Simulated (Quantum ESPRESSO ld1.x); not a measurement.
Values are calculated unless marked as measured or tabulated.
Cm1.9+, 94.1 electrons, occupied as [Rn] 5f7 7s(up 1, down 0.1) (fractional occupations, a model configuration). Level of theory: scalar-relativistic Kohn-Sham, LDA (Slater exchange, Perdew-Zunger correlation), spin-polarised, spherical densities, point nucleus; open shells are filled with parallel spins first (ld1.x of Quantum ESPRESSO 7.5).

X-ray form factor f0, the Fourier transform of the density (f0(0) = 94.1):

| sin(theta)/lambda (1/angstrom) | f0 (electrons) |
|---|---|
| 0.05 | 92.963 |
| 0.1 | 89.924 |
| 0.15 | 85.764 |
| 0.2 | 81.164 |
| 0.25 | 76.535 |
| 0.3 | 72.104 |
| 0.4 | 64.241 |
| 0.5 | 57.769 |
| 0.6 | 52.391 |
| 0.8 | 43.839 |
| 1 | 37.344 |
| 1.25 | 31.092 |
| 1.5 | 26.084 |
| 2 | 18.857 |

Cost: the calculation behind this took 1.1 s of wall time on one thread (processor not recorded).
